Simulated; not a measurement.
Which isomer of CH8AlBSi gives these data?

These gas-phase data were calculated for one isomer of CH8AlBSi at B3LYP-D3(BJ)/def2-SVP (harmonic, unscaled wavenumbers; equilibrium rotational constants with average atomic masses):

* rotational constants: 7.108, 2.161, 1.798 GHz
* all wavenumbers above 1500 cm⁻¹: 3125, 3004, 2616, 2539, 2200, 2194, 2182, 1920

Candidates:

(1) `B[CH2][AlH][SiH3]`, a singlet
(2) `[AlH2][CH2]B[SiH3]`, a singlet

Question: Assign the data to one candidate and say why.

Answer: Candidate (1). 2 modes lie between 2350 and 2900 cm⁻¹, one for each B–H bond, while (2) has 1.

The same quantities for all candidates:

```tsv
	rotational constants (GHz)	wavenumbers above 1500 cm⁻¹	E above the lowest, B3LYP-D3(BJ)/def2-SVP (kcal/mol)
(1)	7.108, 2.161, 1.798	3125, 3004, 2616, 2539, 2200, 2194, 2182, 1920	0.0
(2)	8.604, 1.901, 1.691	3113, 3012, 2554, 2190, 2189, 2178, 1956, 1942	3.9
```

Harmonic stretches to hydrogen usually lie a few per cent above observed fundamentals. Each candidate is one conformer. Programs: an electronic-structure code.

Cost: 4 timed runs behind this (inputs of 12 atoms) took 26 s to 2.3 min of wall time each, on 2 threads of Arm Neoverse V1. Launch command: `dft run input.yaml --threads 2 --pin off --max-ram 4350MiB --events-out events.jsonl --progress --plain --runs-dir runs`. The hosts were shared with other jobs. The program was a development build.
